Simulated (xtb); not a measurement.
xtb input (GFN2-xTB):

```bash
xtb mol.xyz --gfn 2 --ohess tight --chrg 0 --uhf 1
```
mol.xyz:
```
17

C      2.34576579    -0.30220315    -0.47907235
C      1.47026756    -0.24352076     0.70442367
C      0.20219596     0.05583438     0.86885253
C     -0.82141672     0.25464815    -0.29581991
C     -1.39077385     1.61630645    -0.17996878
C     -1.88106808    -0.86723160    -0.25142042
H      1.72738095    -0.22134646    -1.42739096
H      3.10192239     0.37804091    -0.52487491
H      2.79898245    -1.33274473    -0.53475397
H      2.06928901    -0.32818249     1.65324636
H     -0.20958419     0.10032428     1.80178600
H     -0.33599410     0.12916213    -1.22479008
H     -2.00512132     1.71213214     0.77150543
H     -0.69139455     2.42085054    -0.26023069
H     -2.60095680    -0.71848451    -1.02486349
H     -1.44954758    -1.85696173    -0.32379846
H     -2.48100245    -0.83076121     0.69875695
```

Output:

```
           -------------------------------------------------
          |                Calculation Setup                |
           -------------------------------------------------

           -------------------------------------------------
          |                 G F N 2 - x T B                 |
           -------------------------------------------------

        Reference                      10.1021/acs.jctc.8b01176
      * Hamiltonian:
        H0-scaling (s, p, d)           1.850000    2.230000    2.230000
        zeta-weighting                 0.500000
      * Dispersion:
        s8                             2.700000
        a1                             0.520000
        a2                             5.000000
        s9                             5.000000
      * Repulsion:
        kExp                           1.500000    1.000000
        rExp                           1.000000
      * Coulomb:
        alpha                          2.000000
        third order                    shell-resolved
        anisotropic                    true
        a3                             3.000000
        a5                             4.000000
        cn-shift                       1.200000
        cn-exp                         4.000000
        max-rad                        5.000000

          ...................................................
          :                      SETUP                      :
          :.................................................:
          :  # basis functions                  35          :
          :  # atomic orbitals                  35          :
          :  # shells                           23          :
          :  # electrons                        35          :
          :  max. iterations                   250          :
          :  Hamiltonian                  GFN2-xTB          :
          :  restarted?                      false          :
          :  GBSA solvation                  false          :
          :  PC potential                    false          :
          :  electronic temp.          300.0000000     K    :
          :  accuracy                    1.0000000          :
          :  -> integral cutoff          0.2500000E+02      :
          :  -> integral neglect         0.1000000E-07      :
          :  -> SCF convergence          0.1000000E-05 Eh   :
          :  -> wf. convergence          0.1000000E-03 e    :
          :  Broyden damping             0.4000000          :
          :  net charge                          0          :
          :  unpaired electrons                  1          :
          ...................................................

 iter      E             dE          RMSdq      gap      omega  full diag
   1    -18.5998849 -0.185999E+02  0.338E+00    3.74       0.0  T
   2    -18.6314888 -0.316038E-01  0.192E+00    3.30       1.0  T
   3    -18.6304447  0.104406E-02  0.845E-01    3.41       1.0  T
   4    -18.6309922 -0.547438E-03  0.467E-01    3.25       1.0  T
   5    -18.6334405 -0.244833E-02  0.757E-02    3.27       1.0  T
   6    -18.6334688 -0.282897E-04  0.386E-02    3.30       1.0  T
[...]
          |               Frequency Printout                |
Molecule has no symmetry elements
It seems to be the C1 point group
           -------------------------------------------------
 projected vibrational frequencies (cm⁻¹)
eigval :       -0.00    -0.00    -0.00    -0.00     0.00     0.00
eigval :       55.18    84.38   154.24   200.97   212.44   244.04
eigval :      311.80   411.68   437.95   544.76   578.28   753.41
eigval :      863.86   912.90   921.22   955.88   989.82  1039.99
eigval :     1050.78  1119.19  1146.76  1162.61  1224.40  1271.69
eigval :     1304.33  1355.61  1399.38  1403.69  1410.51  1475.82
eigval :     1486.02  1497.91  1500.11  1689.78  2940.47  2988.89
eigval :     3006.78  3030.30  3031.09  3031.93  3037.31  3056.34
eigval :     3061.74  3124.85  3166.70
 reduced masses (amu)
   1:  9.40   2: 10.24   3:  9.22   4: 10.22   5:  9.90   6:  9.81   7:  8.60   8:  1.32
   9:  8.26  10:  2.91  11:  4.68  12:  4.44  13:  7.65  14:  8.41  15:  8.26  16:  4.43
  17:  8.77  18:  3.04  19:  6.70  20:  4.03  21:  3.07  22:  6.91  23:  5.88  24:  4.43
  25:  4.85  26:  7.28  27:  7.84  28:  7.16  29:  3.67  30:  2.17  31:  4.57  32:  4.44
  33:  3.36  34:  3.30  35:  3.07  36:  1.58  37:  1.73  38:  1.56  39:  1.58  40: 11.51
  41:  1.74  42:  1.91  43:  1.53  44:  1.78  45:  1.94  46:  1.88  47:  1.28  48:  1.76
  49:  1.81  50:  1.43  51:  2.14
 IR intensities (km·mol⁻¹)
   1:  0.01   2:  0.01   3:  0.04   4:  0.02   5:  0.02   6:  0.03   7:  0.11   8:  0.51
   9:  0.13  10:  0.06  11:  0.25  12:  0.55  13:  1.50  14:  1.60  15:  1.82  16: 59.87
  17:  5.43  18: 22.80  19:  1.73  20:  1.37  21:  4.37  22:  5.39  23: 24.63  24:  0.68
  25:  0.36  26:  1.22  27:  1.85  28:  0.93  29:  0.69  30:  0.18  31:  5.79  32: 17.31
  33:  0.28  34:  4.93  35:  2.95  36:  3.19  37:  5.36  38:  1.75  39:  2.46  40: 10.81
  41: 32.05  42: 26.78  43: 38.15  44: 36.86  45: 37.14  46: 11.69  47: 24.44  48:  9.30
  49: 96.72  50: 20.95  51: 40.89
 Raman intensities (Ä⁴*amu⁻¹)
   1:  0.00   2:  0.00   3:  0.00   4:  0.00   5:  0.00   6:  0.00   7:  0.00   8:  0.00
   9:  0.00  10:  0.00  11:  0.00  12:  0.00  13:  0.00  14:  0.00  15:  0.00  16:  0.00
  17:  0.00  18:  0.00  19:  0.00  20:  0.00  21:  0.00  22:  0.00  23:  0.00  24:  0.00
  25:  0.00  26:  0.00  27:  0.00  28:  0.00  29:  0.00  30:  0.00  31:  0.00  32:  0.00
  33:  0.00  34:  0.00  35:  0.00  36:  0.00  37:  0.00  38:  0.00  39:  0.00  40:  0.00
  41:  0.00  42:  0.00  43:  0.00  44:  0.00  45:  0.00  46:  0.00  47:  0.00  48:  0.00
  49:  0.00  50:  0.00  51:  0.00
 output can be read by thermo (or use thermo option).
 writing <g98.out> molden fake output.
 recommended (thermochemical) frequency scaling factor: 1.0
           -------------------------------------------------
          |             Thermodynamic Functions             |
           -------------------------------------------------

c1  symmetry found (for desy threshold:  0.10E+00) used in thermo

          ...................................................
          :                      SETUP                      :
          :.................................................:
          :  # frequencies                          45      :
          :  # imaginary freq.                       0      :
          :  linear?                             false      :
          :  only rotor calc.                    false      :
          :  symmetry                               c1      :
          :  rotational number                       1      :
          :  scaling factor                  1.0000000      :
          :  rotor cutoff                   50.0000000 cm⁻¹ :
          :  imag. cutoff                  -20.0000000 cm⁻¹ :
          :.................................................:

    mode    ω/cm⁻¹     T·S(HO)/kcal·mol⁻¹    T·S(FR)/kcal·mol⁻¹   T·S(vib)
   ------------------------------------------------------------------------
       1     55.18    -1.37816 ( 59.74%)    -1.02686 ( 40.26%)    -1.23673
       2     84.38    -1.12890 ( 89.02%)    -0.90123 ( 10.98%)    -1.10391
       3    154.24    -0.78091 ( 98.91%)    -0.72266 (  1.09%)    -0.78028
       4    200.97    -0.63334 ( 99.62%)    -0.64432 (  0.38%)    -0.63338
Note: The following floating-point exceptions are signalling: IEEE_UNDERFLOW_FLAG IEEE_DENORMAL
normal termination of xtb
       5    212.44    -0.60304 ( 99.69%)    -0.62788 (  0.31%)    -0.60312
       6    244.04    -0.52868 ( 99.82%)    -0.58681 (  0.18%)    -0.52879
   ------------------------------------------------------------------------

   temp. (K)  partition function   enthalpy   heat capacity  entropy
                                   cal/mol     cal/K/mol   cal/K/mol   J/K/mol
 298.15  VIB   195.                 3589.094     23.195     21.957
         ROT  0.173E+06              888.752      2.981     26.955
         INT  0.338E+08             4477.847     26.176     48.911
         TR   0.734E+27             1481.254      4.968     39.150
         TOT                        5959.1005    31.1441    88.0618   368.4504

       T/K    H(0)-H(T)+PV         H(T)/Eh          T*S/Eh         G(T)/Eh
   ------------------------------------------------------------------------
    298.15    0.949643E-02    0.156775E+00    0.418410E-01    0.114934E+00
   ------------------------------------------------------------------------

         :::::::::::::::::::::::::::::::::::::::::::::::::::::
         ::                  THERMODYNAMIC                  ::
         :::::::::::::::::::::::::::::::::::::::::::::::::::::
         :: total free energy         -18.226285342099 Eh   ::
         ::.................................................::
         :: total energy              -18.341219220560 Eh   ::
         :: zero point energy           0.147278432523 Eh   ::
         :: G(RRHO) w/o ZPVE           -0.032344554062 Eh   ::
         :: G(RRHO) contrib.            0.114933878461 Eh   ::
         :::::::::::::::::::::::::::::::::::::::::::::::::::::

optimized geometry written to: xtbopt.xyz

           -------------------------------------------------
          | TOTAL ENERGY              -18.341219220560 Eh   |
          | TOTAL ENTHALPY            -18.184444356919 Eh   |
          | TOTAL FREE ENERGY         -18.226285342099 Eh   |
          | GRADIENT NORM               0.000204923422 Eh/α |
          | HOMO-LUMO GAP               3.085168200489 eV   |
           -------------------------------------------------

------------------------------------------------------------------------
------------------------------------------------------------------------
 total:
 SCF:
 ANC optimizer:
 analytical hessian:
```
